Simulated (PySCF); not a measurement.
# [Cr(NCH)6]3+: what the settings change

[Cr(NCH)6]3+: Cr(III) (d3), charge +3. The structure is a PBE0-D3(BJ)/def2-SVP, IEF-PCM water geometry optimised for multiplicity 4; coordination octahedral, point group C1, metal–donor distances 1.99 Å.

```
19

Cr    0.0000    0.0000    0.0000
N     0.0008    1.9915    0.0007
C     0.0128    3.1379    0.0083
H     0.0248    4.2286    0.0156
N     0.0015   -1.9915    0.0009
C     0.0026   -3.1380    0.0052
H     0.0032   -4.2288    0.0113
N     0.0000   -0.0016    1.9917
C     0.0092   -0.0200    3.1381
H     0.0174   -0.0394    4.2287
N     0.0019   -0.0014   -1.9914
C     0.0125    0.0001   -3.1379
H     0.0225    0.0010   -4.2286
N     1.9913   -0.0010   -0.0023
C     3.1378    0.0052   -0.0097
H     4.2285    0.0121   -0.0166
N    -1.9918   -0.0004   -0.0004
C    -3.1382   -0.0036   -0.0033
H    -4.2291   -0.0058   -0.0073
```

Method (PySCF 2.14, density fitting): CASSCF(3,5) with orbitals averaged over all microstates of the shell, strongly contracted NEVPT2 on the averaged canonical orbitals; basis x2c-TZVPall on the metal, x2c-SVPall elsewhere; spin-free X2C; IEF-PCM water; spin-orbit coupling by state interaction with the mean-field operator over all roots.

Base run: NEVPT2 ground state 4A2g-like, next 2Eg-like at 16935, then 2T1g-like at 17859 cm⁻¹, 10Dq(CASSCF) 19160, B(CASSCF) 1009, ζ 256 cm⁻¹, g 1.977 1.977 1.977, μeff(300 K) 3.85 μB.

What happens with orbitals averaged over the highest spin alone?

NEVPT2 ground state 4A2g-like, next 2Eg-like at 17104, then 2T1g-like at 18051 cm⁻¹, 10Dq(CASSCF) 19140, B(CASSCF) 1033, ζ 262 cm⁻¹, g 1.975 1.975 1.975, μeff(300 K) 3.85 μB.

NEVPT2 lifts 4T2g-like from 19209 to 22809 cm⁻¹; on the d shell alone it tends to overshoot states that fill the eg-type orbitals. NEVPT2 on the d shell alone tends to put d–d bands too high for such charged or covalently bound ions.

Time and hardware: of two timed runs behind this (inputs of 19 atoms), the shorter took 36 s of wall time and the longer 45 s, on one thread of Arm Neoverse V2. The hosts were shared, so the times are rough.
